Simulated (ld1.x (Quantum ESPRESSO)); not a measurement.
fluorine (F) TM: all-electron and pseudo phase curves

| Item | Value |
| --- | --- |
| Element | fluorine |
| Generator | ld1.x (Quantum ESPRESSO) 7.5 |
| Type | norm-conserving Troullier–Martins (Kleinman–Bylander form) |
| Functional | PBE |
| Relativity | scalar-relativistic |
| Frozen core | [He] |
| Valence charge | 7 |
| Reference configuration | 2s2 2p5 |
| Partial waves | 2s (bound): rc 0.60 bohr; 2p (bound): rc 0.95 bohr |
| Local potential | all-electron potential smoothed inside 0.45 bohr (lloc = -1) |
| Core correction | Bessel-smoothed model core, default radius (core density twice the valence density) |

The phase is arctan(r·u′/u) with u = r·R(r), unwrapped; energies in Ry, scanned from -4 to 5 Ry. A pole is an energy at which the radial function vanishes at the test radius. The pseudo phase is shifted by a multiple of π to meet the all-electron one at the reference energy, and phase errors are pseudo minus all-electron; the curves can meet again beyond the range given. Levels narrower than the energy grid can be missing from the lists of poles.

```tsv
channel	radius (bohr)	reference energy (Ry)	poles, all-electron	poles, pseudo	unbroken range about the reference energy with phases within 0.05 rad	phase error 1 Ry above the reference energy (rad)
s	1.05	-2.20	3.98	3.87	the whole range	-0.000
p	1.05	-0.82	3.74	3.79	the whole range	+0.001
```

Phases in the p channel:

| E (Ry) | all-electron | pseudo |
| --- | --- | --- |
| -4.00 | 0.898 | 0.899 |
| -3.76 | 0.860 | 0.860 |
| -3.52 | 0.815 | 0.816 |
| -3.28 | 0.763 | 0.763 |
| -3.04 | 0.702 | 0.703 |
| -2.80 | 0.630 | 0.631 |
| -2.56 | 0.546 | 0.547 |
| -2.32 | 0.446 | 0.447 |
| -2.08 | 0.328 | 0.329 |
| -1.84 | 0.191 | 0.192 |
| -1.60 | 0.037 | 0.037 |
| -1.36 | -0.131 | -0.131 |
| -1.12 | -0.304 | -0.304 |
| -0.88 | -0.472 | -0.472 |
| -0.64 | -0.628 | -0.628 |
| -0.40 | -0.766 | -0.766 |
| -0.16 | -0.885 | -0.885 |
| 0.08 | -0.987 | -0.986 |
| 0.32 | -1.073 | -1.072 |
| 0.56 | -1.146 | -1.145 |
| 0.80 | -1.208 | -1.207 |
| 1.04 | -1.261 | -1.260 |
| 1.28 | -1.308 | -1.306 |
| 1.52 | -1.348 | -1.346 |
| 1.76 | -1.383 | -1.382 |
| 2.00 | -1.415 | -1.413 |
| 2.24 | -1.443 | -1.441 |
| 2.48 | -1.468 | -1.466 |
| 2.72 | -1.492 | -1.489 |
| 2.96 | -1.513 | -1.510 |
| 3.20 | -1.532 | -1.529 |
| 3.44 | -1.550 | -1.547 |
| 3.68 | -1.567 | -1.564 |
| 3.92 | -1.583 | -1.579 |
| 4.16 | -1.597 | -1.594 |
| 4.40 | -1.611 | -1.608 |
| 4.64 | -1.625 | -1.621 |
| 4.88 | -1.638 | -1.633 |

The run behind this took 0.98 s on one thread (processor not recorded).
